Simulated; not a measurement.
Program: an electronic-structure code. Geometries: PBE0-D4/def2-TZVP. ΔE: electronic, gas phase. CBS: MP2 limit from def2 TZ/QZ plus the TZ coupled-cluster correction, frozen cores. This one scheme is used for every species. DFT in def2-TZVPP. B3LYP here is the variant with VWN-RPA as its local correlation; programs differ in this. One conformer a species, not always the lowest.

`FCCC(F)(F)F` + `NBO` → `NBOCCF` + `FC(F)F`  (substitution at a C–C bond)

| level | ΔE (kJ/mol) | difference from CCSD(T)/CBS |
| --- | --- | --- |
| PBE-D4 | 59.8 | -6.9 |
| r2SCAN-D4 | 66.0 | -0.7 |
| PBE0-D4 | 62.9 | -3.8 |
| B3LYP-D4 | 56.7 | -10.0 |
| ωB97X-V | 63.3 | -3.4 |
| ωB97M-V | 66.1 | -0.6 |
| B2PLYP | 59.8 | -6.9 |
| PBE | 59.8 | -6.9 |
| r2SCAN | 66.2 | -0.5 |
| PBE0 | 63.0 | -3.7 |
| B3LYP | 56.5 | -10.2 |
| HF/def2-TZVPP | 55.2 | -11.5 |
| MP2/def2-TZVPP | 66.0 | -0.7 |
| SCS-MP2/def2-TZVPP | 61.6 | -5.1 |
| CCSD/def2-TZVPP | 62.9 | -3.8 |
| CCSD(T)/def2-TZVPP | 63.2 | -3.5 |
| HF/def2-QZVPP | 54.8 | -11.9 |
| MP2/def2-QZVPP | 67.9 | 1.2 |
| SCS-MP2/def2-QZVPP | 63.5 | -3.2 |
| HF/CBS(def2) | 54.8 | -11.9 |
| MP2/CBS(def2) | 69.5 | 2.8 |
| CCSD/CBS(def2) | 66.3 | -0.4 |
| CCSD(T)/CBS | 66.7 | 0 |

Largest T1 diagnostic among the species: 0.012.

From PBE to PBE0 (25 % exact exchange), in def2-TZVPP and without D4, ΔE moves by +3.2 kJ/mol. In def2-TZVPP, CCSD(T) changes the Hartree–Fock value by +8.0 kJ/mol (the triples alone add +0.4 kJ/mol) and MP2 changes it by +10.8 kJ/mol.

CCSD(T)/CBS has its own doubt, a few kJ/mol and more with outer-core shells, so smaller differences from it don't rank the levels.

Wall times of runs on species here (5 to 13 atoms): PBE-D4/def2-TZVPP single point (4 runs), 0.65 to 2.9 s each; B97M-V/def2-TZVPP single point (3 runs), 2.5 to 8.5 s each; PBE0-D4/def2-TZVP relaxation (4 runs), 3.8 to 41 s each; CCSD(T)/def2-TZVPP single point (4 runs), 4.3 s to 4.8 min each. They ran on 2 to 4 threads of Arm Neoverse V2 or Intel Xeon Platinum 8375C (where recorded). Some hosts were shared, and the program was a development build.
